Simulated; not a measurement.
# Molecular dynamics of H15NO6

Input:

```yaml
crystal:
  lattice:
    - [6.02765, 0.0, 0.0]
    - [0.0, 6.02765, 0.0]
    - [0.0, 0.0, 6.02765]
  atoms:
    - { symbol: O, position: [0.0086743, 0.08528018, 0.34425356] }
    - { symbol: H, position: [-0.09932732, 0.20679229, 0.33132397] }
    - { symbol: H, position: [-0.08840345, -0.04562712, 0.32661521] }
    - { symbol: O, position: [0.73933424, 0.63207479, 0.73058938] }
    - { symbol: H, position: [0.70748951, 0.70921015, 0.58892843] }
    - { symbol: H, position: [0.80156179, 0.74656619, 0.82508944] }
    - { symbol: O, position: [0.60090395, 0.33445589, 0.28727006] }
    - { symbol: H, position: [0.52382094, 0.31076526, 0.43178762] }
    - { symbol: H, position: [0.53561868, 0.22481337, 0.1865484] }
    - { symbol: O, position: [0.67379661, 0.77434473, 0.30155642] }
    - { symbol: H, position: [0.55444273, 0.862253, 0.22967356] }
    - { symbol: H, position: [0.63952408, 0.61737758, 0.26762555] }
    - { symbol: O, position: [0.35375306, 0.00899001, 0.07267395] }
    - { symbol: H, position: [0.2944556, -0.1404604, 0.02253994] }
    - { symbol: H, position: [0.22536272, 0.05492366, 0.17060826] }
    - { symbol: O, position: [0.40024779, 0.3280009, 0.69106989] }
    - { symbol: H, position: [0.51356023, 0.42920726, 0.75259968] }
    - { symbol: H, position: [0.38789714, 0.20360661, 0.79575292] }
    - { symbol: "N", position: [0.15678969, 0.59889675, 0.03394811] }
    - { symbol: H, position: [0.00184409, 0.60575593, 0.10307806] }
    - { symbol: H, position: [0.14484094, 0.51037864, -0.11065163] }
    - { symbol: H, position: [0.25029509, 0.50516003, 0.13995031] }
basis:
  ecutwfc: 420.0
kpoints:
  mp_grid: { grid: [1, 1, 1] }
hamiltonian:
  xc: pbe
  dispersion: d3bj
scf:
  occupations: { method: fermi_dirac, width: 0.05 }
  lower_state_search: "off"
md:
  timestep: 0.5
  n_steps: 300
  ensemble: nvt_langevin
  temperature: 400.0
  initial_velocities: maxwell_boltzmann
  seed: 559542
  friction: 0.02
```

Launched with:

```bash
$ dft run input.yaml --threads 1 --pin off --max-ram 3072MiB --backend cpu --events-out ev --progress --plain --runs-dir out
```

It starts from a partly relaxed structure (largest force component 0.16 eV/Å).

Output, in part (step lines):

```
md step     0: t =     0.00 fs  T =   381.8 K  F+E_penalty+E_count = -4031.36310867 eV  E_kin = 1.085784 eV  (8 SCF iters)
md step     1: t =     0.50 fs  T =   381.4 K  F+E_penalty+E_count = -4031.33246455 eV  E_kin = 1.084644 eV  (8 SCF iters)
md step     2: t =     1.00 fs  T =   341.5 K  F+E_penalty+E_count = -4031.25492368 eV  E_kin = 0.971187 eV  (7 SCF iters)
md step     3: t =     1.50 fs  T =   293.7 K  F+E_penalty+E_count = -4031.15898412 eV  E_kin = 0.835265 eV  (7 SCF iters)
md step     4: t =     2.00 fs  T =   272.6 K  F+E_penalty+E_count = -4031.07210259 eV  E_kin = 0.775111 eV  (7 SCF iters)
md step     5: t =     2.50 fs  T =   256.0 K  F+E_penalty+E_count = -4031.01154415 eV  E_kin = 0.727989 eV  (6 SCF iters)
md step     6: t =     3.00 fs  T =   251.6 K  F+E_penalty+E_count = -4030.97635318 eV  E_kin = 0.715516 eV  (6 SCF iters)
md step     7: t =     3.50 fs  T =   248.5 K  F+E_penalty+E_count = -4030.95661026 eV  E_kin = 0.706542 eV  (6 SCF iters)
[... lines left out ...]
md step   300: t =   150.00 fs  T =   426.5 K  F+E_penalty+E_count = -4030.40286521 eV  E_kin = 1.212798 eV  (8 SCF iters)
```

The steps, from the saved trajectory:

```csv
time (fs),T (K),potential energy less start (eV)
0.0,382,0.000
5.0,219,0.466
10.0,253,0.444
15.0,188,0.637
20.0,304,0.430
25.0,267,0.742
30.0,313,0.698
35.0,255,0.880
40.0,337,0.690
45.0,320,0.859
50.0,280,0.947
55.0,306,0.987
60.0,325,0.968
65.0,331,0.953
70.0,354,0.943
75.0,360,0.849
80.0,258,1.114
85.0,320,0.927
90.0,267,0.978
95.0,404,0.874
100.0,308,0.987
105.0,289,0.886
110.0,285,0.883
115.0,295,0.907
120.0,281,0.937
125.0,330,0.965
130.0,371,0.967
135.0,324,1.152
140.0,326,1.091
145.0,390,0.964
150.0,426,0.960
```

All steps were run. The mean temperature of the second half is 19 % below the set value. A run of 0.15 ps of so small a system gives no equilibrium averages. Limits of this set-up: coarse k mesh.

Mean squared displacements from the first frame to the last, about the centre of mass: O 0.10 Å², H 0.21 Å², N 0.04 Å².

Last frame:

```xyz
22
Lattice="6.0277 0.0000 0.0000 0.0000 6.0277 0.0000 0.0000 0.0000 6.0277" Properties=species:S:1:pos:R:3
O 0.170 0.829 2.108
H -0.766 0.957 1.829
H 0.067 0.230 2.821
O 4.305 4.254 4.399
H 4.356 4.861 3.631
H 4.386 4.850 5.181
O 3.426 1.869 1.809
H 2.668 1.904 2.425
H 3.020 1.294 1.125
O 4.147 4.949 1.551
H 3.249 5.405 1.281
H 3.902 3.993 1.743
O 1.966 0.276 0.065
H 1.484 -0.589 -0.190
H 1.239 0.508 0.746
O 2.010 2.417 3.967
H 2.776 2.935 4.360
H 1.897 1.648 4.564
N 0.771 3.922 0.311
H -0.116 4.208 0.724
H 0.702 3.288 -0.490
H 1.304 3.461 1.020
```

Time of the run: 5.9 min on 1 thread of Arm Neoverse V1 (shared host), peak memory 0.36 GiB.
